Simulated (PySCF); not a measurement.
The multiplicity was assumed; other spin states weren't computed. The geometry has D3h symmetry (within 0.05 Å) and had no frequency check at the DFT level, so a distortion to lower symmetry isn't ruled out.

Excitations are Tamm–Dancoff values on a coarser integration grid. The basis has no diffuse functions, so Rydberg states are missing or too high.

C6H12Ni with the pieces (SMILES) C=C (charge 0, multiplicity 1)

Computed with TPSSh-D3(BJ)/def2-TZVP // r2SCAN-D4/def2-SVP (PySCF).

```yaml
HOMO: -4.82 eV
dipole_moment: 0.00 D
LUMO: 0.05 eV
HOMO–LUMO gap: 4.87 eV
S1 excitation (TDA): 4.07 eV
S1 oscillator strength: 0.000
T1 excitation (TDA): 3.47 eV
S1–T1 gap (TDA): 0.60 eV
charge on the central atom (Mulliken): 0.00 e
charge on the central atom (meta-Löwdin): 0.58 e
total_energy: -1744.3363 Ha
cost: very roughly 2.6 core-hours
```

```xyz
19

Ni     0.0000     0.0000     0.0000
C      1.8996     0.6967    -0.0064
C      1.8991    -0.6981    -0.0050
H      2.1179     1.2488     0.9148
H      2.1120     1.2470    -0.9300
H      2.1167    -1.2486     0.9173
H      2.1113    -1.2504    -0.9276
C     -1.5531     1.2967     0.0053
C     -0.3449     1.9937     0.0009
H     -2.1347     1.2076     0.9299
H     -2.1416     1.2076    -0.9149
H      0.0284     2.4556     0.9220
H      0.0218     2.4554    -0.9229
C     -0.3464    -1.9934     0.0016
C     -1.5541    -1.2955     0.0036
H      0.0250    -2.4551     0.9235
H      0.0214    -2.4560    -0.9214
H     -2.1375    -1.2058     0.9270
H     -2.1407    -1.2062    -0.9178
```
